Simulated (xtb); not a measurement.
The aim was a calculation of H₂Cl₂Si (SMILES Cl[SiH2]Cl), singlet, at a GFN2-xTB geometry with GFN2-xTB run with xtb.

Here is a job for xtb.
```
$ xtb mol.xyz --gfn 2 --chrg 0 --uhf 0 --json

# file mol.xyz
5

Si   -0.05549262   -1.42448595    0.06323128
Cl    3.12949295    0.64307845    0.05070698
Cl   -3.07027247    0.87710109   -0.11818600
H    -0.17318624   -2.84655282    2.41310314
H    -0.05666533   -3.05369605   -2.15119795
```

It wrote (shortened):

```
   ID    Z sym.   atoms
    1   14 Si     1
    2   17 Cl     2, 3
    3    1 H      4, 5

           -------------------------------------------------
          |                Calculation Setup                |
           -------------------------------------------------

molecular fragmentation (1/2 indicates fragments):
12222
# atoms in fragment 1/2:     1     4
 fragment masses (1/2) :       28.09       72.92
CMA distance (Bohr)    :   3.941
constraining FC (au)   :  0.0500

           -------------------------------------------------
          |                 G F N 2 - x T B                 |
           -------------------------------------------------

          ...................................................
          :                      SETUP                      :
          :.................................................:
          :  # basis functions                  32          :
          :  # atomic orbitals                  29          :
          :  # shells                           11          :
          :  # electrons                        20          :
          :  max. iterations                   250          :
          :  Hamiltonian                  GFN2-xTB          :
          :  restarted?                      false          :
          :  GBSA solvation                  false          :
          :  PC potential                    false          :
          :  electronic temp.          300.0000000     K    :
          :  accuracy                    1.0000000          :
          :  -> integral cutoff          0.2500000E+02      :
          :  -> integral neglect         0.1000000E-07      :
          :  -> SCF convergence          0.1000000E-05 Eh   :
          :  -> wf. convergence          0.1000000E-03 e    :
          :  Broyden damping             0.4000000          :
          :  net charge                          0          :
          :  unpaired electrons                  0          :
          ...................................................

 iter      E             dE          RMSdq      gap      omega  full diag
   1    -11.1994433 -0.111994E+02  0.138E+01    0.00       0.0  T
   2    -10.8610990  0.338344E+00  0.143E+01    0.14       1.0  T
   3    -11.1086753 -0.247576E+00  0.926E+00    0.37       1.0  T
   4    -10.3453561  0.763319E+00  0.128E+01    0.00       1.0  T
   5    -11.1256396 -0.780283E+00  0.804E+00    0.37       1.0  T
[...]
         :: total energy             -11.516448489903 Eh    ::
[...]
       ...                                ...                  ...
        29                          0.0474468               1.2911
      -------------------------------------------------------------
                  HL-Gap            0.0022553 Eh            0.0614 eV
             Fermi-level           -0.4137501 Eh          -11.2587 eV

     #   Z          covCN         q      C6AA      α(0)
     1  14 Si       0.000     0.637   273.301    35.914
     2  17 Cl       0.000    -0.288   101.288    15.317
     3  17 Cl       0.000    -0.288   101.288    15.317
     4   1 H        0.000    -0.030     9.081     5.510
     5   1 H        0.000    -0.030     9.081     5.510

 Mol. C6AA /au·bohr⁶  :       1778.129508
 Mol. C8AA /au·bohr⁸  :      82349.833068
 Mol. α(0) /au        :         77.567413

Wiberg/Mayer (AO) data.
largest (>0.10) Wiberg bond orders for each atom

 ---------------------------------------------------------------------------
     #   Z sym  total        # sym  WBO       # sym  WBO       # sym  WBO
 ---------------------------------------------------------------------------
     1  14 Si   1.683 --     4 H    0.706     5 H    0.706     3 Cl   0.135
                             2 Cl   0.135
     2  17 Cl   0.135 --     1 Si   0.135
     3  17 Cl   0.135 --     1 Si   0.135
     4   1 H    0.729 --     1 Si   0.706
     5   1 H    0.729 --     1 Si   0.706
 ---------------------------------------------------------------------------

Topologies differ in total number of bonds
Writing topology from bond orders to xtbtopo.mol

molecular dipole:
                 x           y           z       tot (Debye)
 q only:       -0.086      -2.202       0.098
   full:       -0.069      -1.768       0.078       4.501
molecular quadrupole (traceless):
                xx          xy          yy          xz          yz          zz
 q only:      -19.941       1.211      11.956      -0.768      -0.149       7.985
  q+dip:      -17.479       1.029       9.676      -0.692      -0.058       7.802
   full:      -14.908       0.930       9.569      -0.559      -0.168       5.339

           -------------------------------------------------
          | TOTAL ENERGY              -11.516448489903 Eh   |
          | GRADIENT NORM               0.050171424734 Eh/α |
          | HOMO-LUMO GAP               0.061368712776 eV   |
           -------------------------------------------------

normal termination of xtb
```

**Question.** What went wrong, and how is it mended?

**Answer.** Coordinates in bohr were typed where the program reads ångström. The run ends without an error, but with the wrong result: -11.51645 Eh against -11.94245 Eh for the correct input (267.3 kcal/mol). Signs: gap 0.06 eV in place of 6.08 eV; gradient norm 0.050 Eh/bohr in place of 0.000 Eh/bohr. Mend: convert the coordinates to ångström or declare the unit.
```diff
-Si   -0.05549262   -1.42448595    0.06323128
-Cl    3.12949295    0.64307845    0.05070698
-Cl   -3.07027247    0.87710109   -0.11818600
-H    -0.17318624   -2.84655282    2.41310314
-H    -0.05666533   -3.05369605   -2.15119795
+Si    -0.02936543    -0.75380550     0.03346055
+Cl     1.65605635     0.34030246     0.02683298
+Cl    -1.62471822     0.46414191    -0.06254134
+H     -0.09164621    -1.50633088     1.27695919
+H     -0.02998600    -1.61594636    -1.13836493
```
